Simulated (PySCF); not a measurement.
Predicted microwave data (PBE0-D3(BJ)/def2-SVP geometry optimisation, gas phase (PySCF)) for one isomer of C3H7FSi:

| Property | Result |
| --- | --- |
| Rotational constants | A = 7931, B = 3042, C = 2544 MHz |
| Dipole components | \|μa\| = 1.70 D, \|μb\| = 0.00 D, \|μc\| = 0.21 D |
| Inertial defect | -31.25 u·Å² |
| κ | -0.82 |

Problem. Which structure is it? (One computed conformer of each.)
A. `F[C@@H]1C[C@@H]1[SiH3]`
B. `[F:1][SiH2:2][CH:3]1[CH2:4][CH2:5]1` with F1–Si2–C3–C4 151°
C. `[CH2:1]=[CH:2][CH2:3][SiH2:4][F:5]` with C1–C2–C3–Si4 -97°, C2–C3–Si4–F5 -173°
D. `[F:1][SiH:2]1[CH2:3][CH2:4][CH2:5]1` with F1–Si2–C3–C4 138°, Si2–C3–C4–C5 -24°, C3–C4–C5–Si2 24°, F1–Si2–C5–C4 -138°
E. `[CH2:1]=[CH:2][SiH2:3][CH2:4][F:5]` with C1–C2–Si3–C4 123°, C2–Si3–C4–F5 60°

Solution. D. It is F[SiH]1CCC1, an asymmetric top, point group Cs. The candidates at the same level (rigid rotor, commonest isotopes):

```
                SMILES  A (MHz)  B (MHz)  C (MHz)  μa (D)  μb (D)  μc (D)  Δ (u·Å²)  point group                        rotor
           C=C[SiH2]CF     7693     2041     1786    0.91    0.65    1.04    -30.31           C1  near-prolate asymmetric top
           C=CC[SiH2]F    12898     1736     1672    1.47    0.02    0.23    -27.96           C1  near-prolate asymmetric top
          F[SiH2]C1CC1     9723     2270     2043    1.96    0.57    0.19    -27.21           C1  near-prolate asymmetric top
F[C@@H]1C[C@@H]1[SiH3]     6423     2908     2321    0.46    1.70    0.67    -34.70           C1               asymmetric top
           F[SiH]1CCC1     7931     3042     2544    1.70    0.00    0.21    -31.25           Cs               asymmetric top
```

`F[SiH2]C1CC1` has B 25 % too low; `C=C[SiH2]CF` has B 33 % too low; `F[C@@H]1C[C@@H]1[SiH3]` has A 19 % too low; `C=CC[SiH2]F` has A 63 % too high. In the right answer the mirror of this Cs structure is the ac plane, so μb vanishes by symmetry. No structure here is proved a minimum.

Time and hardware: 5 timed runs behind this (PBE0-D3(BJ)/def2-SVP geometry optimisation; inputs of 12 atoms) took 16 to 73 s of wall time each (median 34 s), on one thread (processor not recorded).
